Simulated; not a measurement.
Consider the formal exchange of groups at a Ge–C bond: `N#[C][GeH2][C]#N` + CH₄ → `[CH3][GeH2][C]#N` + `C#N`.

Computed with an electronic-structure code on PBE0-D4/def2-TZVP structures; ΔE is electronic, products minus reactants. CBS: MP2 limit from def2 TZ/QZ plus the TZ coupled-cluster correction, frozen cores. This one scheme is used for every species. Functionals use def2-TZVPP. For Ge outer-core shells are correlated without core-valence functions, which leaves a few kJ/mol of doubt a bond. Scalar relativity is left out up to krypton.

`N#[C][GeH2][C]#N`:

Cartesian coordinates in Å:
```
N 0.303 0.072 2.728
C 0.035 0.161 1.613
Ge -0.452 0.345 -0.229
C 0.758 -0.766 -1.211
N 1.470 -1.425 -1.830
H -1.869 -0.181 -0.419
H -0.245 1.793 -0.652
```

CH₄:

Cartesian coordinates in Å:
```
C 0.000 0.000 0.000
H -0.514 -0.502 -0.819
H -0.139 -0.569 0.919
H -0.410 1.001 0.128
H 1.063 0.069 -0.227
```

`[CH3][GeH2][C]#N`:

```xyz
9

C     1.097    0.456    0.560
Ge   -0.724    0.306   -0.098
C    -0.901   -1.427   -0.932
N    -0.980   -2.467   -1.422
H     1.297   -0.333    1.285
H     1.236    1.425    1.041
H     1.800    0.365   -0.267
H    -1.054    1.331   -1.188
H    -1.771    0.343    1.021
```

`C#N`:

Z-matrix (Å, degrees):
```
C
N 1 1.146
H 1 1.069 2 180.0
```

```tsv
level	ΔE (kcal/mol)	difference from CCSD(T)/CBS
PBE-D4	4.5	0.5
revPBE-D4	4.7	0.7
BLYP-D4	5.2	1.2
r2SCANh-D4	4.5	0.5
ωB97X-V	4.5	0.5
PBE-QIDH	4.6	0.6
revPBE	5.0	1.0
r2SCAN	4.7	0.7
PBE0	4.3	0.3
CAM-B3LYP	4.9	0.9
RPA@PBE/def2-TZVPP	5.2	1.2
MP2/def2-SVP	6.0	2.0
CCSD/def2-SVP	5.7	1.7
CCSD/def2-TZVPP	4.8	0.8
MP2/def2-QZVPP	4.6	0.6
SCS-MP2/def2-QZVPP	5.2	1.2
CCSD(T)/CBS	4.0	0
```

Largest T1 diagnostic among the species: 0.014.

At CCSD(T), def2-SVP lies +1.9 kcal/mol from the extrapolated value and def2-TZVPP +0.9 kcal/mol. Leaving LDA and LC-ωPBE aside and taking each functional with its dispersion term where it has one, the values, not all of them listed here, spread over 1.3 kcal/mol, from PBE0-D4 to B97M-V. LDA lies −1.2 kcal/mol from PBE without D4.

CCSD(T)/CBS has its own doubt, a few kJ/mol and more with outer-core shells, so smaller differences from it don't rank the levels.

Wall-clock times of runs on species here (3 to 9 atoms): BLYP-D4/def2-TZVPP single point (4 runs), 0.25 to 2.6 s each on 2 to 4 threads; PBE0-D4/def2-TZVPP single point (4 runs), 0.25 to 4.7 s each on 2 to 4 threads; LC-wPBE/def2-TZVPP single point, 1.3 s on 4 threads; wB97X-V/def2-TZVPP single point (4 runs), 0.75 to 13 s each on 2 to 4 threads; CCSD(T)/def2-TZVPP single point (4 runs), 0.55 s to 1.8 min each on 2 to 4 threads; MP2/def2-QZVPP single point (2 runs), 11 to 48 s each on 2 to 4 threads. The processor was Intel Xeon Platinum 8488C (where recorded). Some hosts were shared, so the times are rough. The program was a development build.
